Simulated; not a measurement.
Reaction (ligand exchange at a B–C bond): `COCBF` + `N=CO` → `O/C=N/BF` + `COC`

Isolated molecules relaxed with PBE0-D4/def2-TZVP; ΔE leaves out vibrations. CBS: MP2 limit from def2 TZ/QZ plus the TZ coupled-cluster correction, frozen cores. This one scheme is used for every species. Functionals use def2-TZVPP. Each species was taken in one conformer, which may not be the lowest.

| level | ΔE (kJ/mol) |
| --- | --- |
| ωB97X-V | -92.3 |
| CCSD/def2-TZVPP | -91.9 |
| CCSD(T)/def2-TZVPP | -92.2 |
| HF/CBS(def2) | -98.2 |

(1) What does CCSD(T)/CBS give? (Estimate.)

Largest T1 diagnostic among the species: 0.015.

Results:

(1) Computed: -92.0 kJ/mol. The listed levels differ from it by -0.3, 0.1, -0.2, -6.2 kJ/mol.

CCSD(T)/CBS has its own doubt, a few kJ/mol and more with outer-core shells, so smaller differences from it don't rank the levels.

Wall-clock times of runs on species here: CCSD(T)/def2-TZVPP single point (4 runs), 8 s to 2.2 min each. They ran on 2 to 4 threads of Arm Neoverse V1 or Arm Neoverse V2. Shared hosts; development build.
